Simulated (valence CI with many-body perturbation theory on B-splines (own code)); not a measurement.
Results of a calculation; reference values are marked as such.
Energy levels of Cn80+

Level of theory: valence CI with perturbative core correlation (CI+MBPT): four valence electrons over a frozen Dirac-Fock core [Ar] 3d10, radial functions for each j: 11 s, 11 p, 9 d, 7 f, 5 g, 2 h, 1 i, with the one-electron correlation potential Σ1, the two-electron term Σ2, the three-electron term Σ3, Breit, model QED; selected CI, second order for the rest (own B-spline code, finite nucleus).

No measured spectrum was set against this ion. As an estimate, large intervals hold to a few tenths of a per cent, small ones and those within an open d or f shell to about a per cent. The start configuration was taken from a lighter ion of the sequence.

Levels 1 to 45 of 78, with energies above the lowest level, (4s^2 4p1/2^2) J=0. "Leading %" is the weight of the configuration and term that name the level; weights of strongly mixed levels are sums over their largest components and can fall short. In the jj column 3d3/2^4 stands for four electrons in 3d with j = 3/2.

```
No.  Configuration  Term  J  E (Ry)  Leading %      g                    Leading jj
  1        4s2.4p2    3P  0    0.00         67                 4s^2 4p1/2^2 (100 %)
  2        4s2.4p2    3P  1   69.64        100  1.488      4s^2 4p1/2 4p3/2 (100 %)
  3        4s2.4p2    1D  2   70.14         66  1.153      4s^2 4p1/2 4p3/2 (100 %)
  4         4s.4p3   3P°  2   85.10         49  1.495       4s 4p1/2^2 4p3/2 (99 %)
  5         4s.4p3   1P°  1   86.89         30  1.121       4s 4p1/2^2 4p3/2 (94 %)
  6      4s2.4p.4d   3F°  2   91.30         75  0.749      4s^2 4p1/2 4d3/2 (100 %)
  7      4s2.4p.4d   3D°  1   93.90         48  0.839       4s^2 4p1/2 4d3/2 (94 %)
  8      4s2.4p.4d   3P°  2  105.18         48  1.278       4s^2 4p1/2 4d5/2 (99 %)
  9      4s2.4p.4d   3F°  3  105.37         47  1.098      4s^2 4p1/2 4d5/2 (100 %)
 10      4s.4p2.4d    3D  1  106.94         48  0.472      4s 4p1/2^2 4d3/2 (100 %)
 11      4s.4p2.4d    3D  2  107.50         30  1.099       4s 4p1/2^2 4d3/2 (99 %)
 12      4s.4p2.4d    3D  3  120.47         39  1.325       4s 4p1/2^2 4d5/2 (99 %)
 13      4s.4p2.4d    3D  2  121.53         26  1.040       4s 4p1/2^2 4d5/2 (99 %)
 14      4s2.4p.4f    3G  3  127.85         73  0.810      4s^2 4p1/2 4f5/2 (100 %)
 15      4s2.4p.4f    3F  2  128.76         45  0.877       4s^2 4p1/2 4f5/2 (99 %)
 16      4s2.4p.4f    3D  3  132.45         53  1.192       4s^2 4p1/2 4f7/2 (99 %)
 17      4s2.4p.4f    3G  4  132.52         42  1.071      4s^2 4p1/2 4f7/2 (100 %)
 18        4s2.4p2    3P  2  140.28         66  1.316           4s^2 4p3/2^2 (99 %)
 19        4s2.4p2    1S  0  141.45         67                  4s^2 4p3/2^2 (99 %)
 20      4s.4p2.4f   3F°  2  143.53         46  0.647      4s 4p1/2^2 4f5/2 (100 %)
 21      4s.4p2.4f   3F°  3  143.77         30  1.046       4s 4p1/2^2 4f5/2 (99 %)
 22      4s.4p2.4f   3F°  4  147.88         40  1.242      4s 4p1/2^2 4f7/2 (100 %)
 23      4s.4p2.4f   3F°  3  148.41         26  1.013       4s 4p1/2^2 4f7/2 (99 %)
 24         4s.4p3   3D°  2  153.99         50  1.547       4s 4p1/2 4p3/2^2 (98 %)
 25         4s.4p3   3D°  3  155.27         98  1.315       4s 4p1/2 4p3/2^2 (98 %)
 26         4s.4p3   3P°  0  155.89         95              4s 4p1/2 4p3/2^2 (95 %)
 27         4s.4p3   3P°  1  157.03         35  1.302       4s 4p1/2 4p3/2^2 (96 %)
 28         4s.4p3   1D°  2  157.09         71  1.084       4s 4p1/2 4p3/2^2 (92 %)
 29         4s.4p3   3P°  1  157.32         31  1.325       4s 4p1/2 4p3/2^2 (99 %)
 30      4s2.4p.4d   3D°  2  163.14         49  1.048       4s^2 4p3/2 4d3/2 (91 %)
 31      4s2.4p.4d   3F°  3  163.30         51  1.063       4s^2 4p3/2 4d3/2 (98 %)
 32      4s2.4p.4d   3P°  0  163.40         95              4s^2 4p3/2 4d3/2 (95 %)
 33      4s2.4p.4d   3P°  1  163.42         53  1.078       4s^2 4p3/2 4d3/2 (95 %)
 34            4p4    3P  2  172.45         58  1.302        4p1/2^2 4p3/2^2 (87 %)
 35            4p4    1S  0  173.56         55               4p1/2^2 4p3/2^2 (83 %)
 36      4s2.4p.4d   3F°  4  174.30         99  1.236       4s^2 4p3/2 4d5/2 (99 %)
 37      4s2.4p.4d   1D°  2  175.09         44  1.209       4s^2 4p3/2 4d5/2 (99 %)
 38      4s.4p2.4d    5D  1  175.32         48  1.093  4s 4p1/2 4p3/2 4d3/2 (100 %)
 39      4s.4p2.4d    5D  0  175.37         76          4s 4p1/2 4p3/2 4d3/2 (91 %)
 40      4s.4p2.4d    5F  2  175.41         42  1.059   4s 4p1/2 4p3/2 4d3/2 (94 %)
 41      4s.4p2.4d    5F  3  175.78         40  1.106   4s 4p1/2 4p3/2 4d3/2 (99 %)
 42      4s2.4p.4d   3D°  3  176.48         67  1.214       4s^2 4p3/2 4d5/2 (98 %)
 43      4s.4p2.4d    3G  4  176.93         34  1.132   4s 4p1/2 4p3/2 4d3/2 (98 %)
 44      4s2.4p.4d   1P°  1  176.97         61  1.072       4s^2 4p3/2 4d5/2 (99 %)
 45      4s.4p2.4d    3F  2  177.85         61  0.926   4s 4p1/2 4p3/2 4d3/2 (96 %)
```

The ionisation energy to 4s2.4p 2P°_1/2 of the next ion comes out as 7650.1 eV. All 78 levels together are meant to be complete up to 198.14 Ry.

The calculation behind this needed 3.8 min on one thread of Arm Neoverse V1. The host was shared, so the time is rough.
